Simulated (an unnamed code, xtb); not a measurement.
Pulling on the O3–H4 bond in FHOSi (SMILES O[Si]F) (multiplicity 1 held, fragments rigid). Energies count from the point at 0.966 Å.
Geometry at that point (charge 0, multiplicity 1):
```xyz
4

Si     0.00937     0.00603     0.61023
F     -0.73513     1.02563    -0.41740
O      0.73079    -1.04613    -0.42561
H      0.63861    -0.94607    -1.38174
```

Restricted levels (R-, RO-) in cc, def2 and unpolarised 6-31G sets keep to the state of the molecule at rest. Unrestricted levels (U-) break spin symmetry where that is lower. Curves can end on different states.

Correlated levels freeze the cores.

Run with the unnamed code (Gaussian basis) for Hartree–Fock, density functionals and correlated methods; xtb for the GFN methods. Each number belongs to the level named beside it. The GFN methods have no spin term and hold the electronic entropy of 300 K.

**Question.** One of these levels gives 89.69 kcal/mol for the energy at R = 3.090 Å. Name it.
A. R-CCSD/cc-pV(D+d)Z
B. U-SCS-MP2/cc-pV(D+d)Z
C. U-HF/cc-pV(D+d)Z
D. GFN2-xTB

**Answer.** C, U-HF/cc-pV(D+d)Z. The others give 106.29 (GFN2-xTB), 119.79 (U-SCS-MP2/cc-pV(D+d)Z), 130.90 (R-CCSD/cc-pV(D+d)Z). With the bond pulled this far, restricted CCSD ends too high: that is a failure of the method on a closed-shell reference, not the bond's true energy.

Doubts at one or more of the structures used: a spin-contaminated determinant (U-HF/cc-pV(D+d)Z, U-SCS-MP2/cc-pV(D+d)Z); other coupled-cluster roots lie near (R-CCSD/cc-pV(D+d)Z); a restricted determinant that unrestricted orbitals would lower (R-CCSD/cc-pV(D+d)Z).

The unnamed code is a quantum-chemistry and plane-wave program.
